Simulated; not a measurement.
Program: an electronic-structure code. Geometries: PBE0-D4/def2-TZVP. ΔE: electronic, gas phase. CCSD(T)/CBS adds triple-zeta CCSD(T) − MP2 to the extrapolated MP2 energy (def2 sets, frozen cores). DFT in def2-TZVPP. HSE06 is defined as in plane-wave codes. For Sc outer-core shells are correlated without core-valence functions, which leaves a few kJ/mol of doubt a bond. Scalar relativity is left out up to krypton. Each species was taken in one conformer, which may not be the lowest.

Reaction (ligand exchange at the Si–C bond): `[NH2][Al]([OH])[CH2][SiH3]` + `[OH][Sc]([F])[F]` → `[F][Sc]([F])[O][SiH3]` + `[CH3][Al]([NH2])[OH]`

`[NH2][Al]([OH])[CH2][SiH3]`:

Cartesian coordinates in Å:
```
N 1.010 1.692 0.788
Al -0.496 0.770 0.722
O -1.993 1.486 1.085
C -0.477 -1.103 0.213
Si 0.437 -1.454 -1.369
H 1.111 2.659 1.048
H 1.907 1.306 0.542
H -2.115 2.403 1.320
H -1.511 -1.453 0.126
H -0.007 -1.684 1.015
H -0.141 -0.672 -2.498
H 1.868 -1.057 -1.237
H 0.407 -2.893 -1.755
```

`[OH][Sc]([F])[F]`:

Cartesian coordinates in Å:
```
O -0.233 -0.327 -1.234
Sc 0.100 0.140 0.527
F -0.975 -0.493 1.889
F 1.514 1.247 0.957
H -0.406 -0.567 -2.139
```

`[F][Sc]([F])[O][SiH3]`:

```xyz
8

F     0.130    0.301    3.265
Sc    0.552    0.971    1.602
F     1.485    2.554    1.460
O     0.030    0.043    0.054
Si   -0.438   -0.775   -1.282
H    -0.097   -2.216   -1.145
H     0.246   -0.234   -2.487
H    -1.909   -0.644   -1.467
```

`[CH3][Al]([NH2])[OH]`:

Cartesian coordinates in Å:
```
C 1.110 0.921 -0.812
Al -0.012 -0.369 0.107
N -1.594 0.075 0.768
O 0.566 -1.960 0.271
H 1.384 0.561 -1.808
H 2.045 1.084 -0.268
H 0.620 1.891 -0.928
H -1.990 0.998 0.701
H -2.227 -0.535 1.259
H 0.098 -2.666 0.710
```

| level | ΔE (kJ/mol) | difference from CCSD(T)/CBS |
| --- | --- | --- |
| revPBE-D4 | -85.2 | 15.9 |
| r2SCAN0-D4 | -97.4 | 3.7 |
| HSE06-D4 | -89.4 | 11.7 |
| r2SCAN0 | -98.6 | 2.5 |
| HSE06 | -92.2 | 8.9 |
| HF/def2-SVP | -115.0 | -13.9 |
| CCSD/def2-SVP | -101.5 | -0.4 |
| MP2/def2-TZVPP | -99.2 | 1.9 |
| SCS-MP2/def2-QZVPP | -106.5 | -5.4 |
| HF/CBS(def2) | -124.2 | -23.1 |
| CCSD(T)/CBS | -101.1 | 0 |

Largest T1 diagnostic among the species: 0.017.

From BLYP to BHLYP (50 % exact exchange), in def2-TZVPP and without D4, ΔE moves by −5.9 kJ/mol. The D4 term adds +5.3 kJ/mol with B3LYP and +3.0 kJ/mol with PBE0; it sums over pairs of atoms, weighted by their polarisabilities, and B3LYP, whose exchange is more repulsive, gets the larger term.

B3LYP here is the variant with VWN-RPA as its local correlation; programs differ in this.

CCSD(T)/CBS has its own doubt, a few kJ/mol and more with outer-core shells, so smaller differences from it don't rank the levels.

Wall times of runs on species here (5 to 13 atoms): revPBE-D4/def2-TZVPP single point (4 runs), 1.5 to 2.6 s each; PBE-D4/def2-TZVPP single point (4 runs), 1.9 to 3.2 s each; r2SCAN0-D4/def2-TZVPP single point (4 runs), 3.5 to 6.5 s each; CCSD(T)/def2-SVP single point (4 runs), 3.2 to 7 s each; PBE0-D4/def2-TZVP relaxation (4 runs), 21 to 36 s each; CCSD(T)/def2-TZVPP single point (4 runs), 45 s to 4.3 min each. They ran on 2 to 4 threads of Arm Neoverse V1 or Arm Neoverse V2 (where recorded). Some hosts were shared, and the program was a development build.
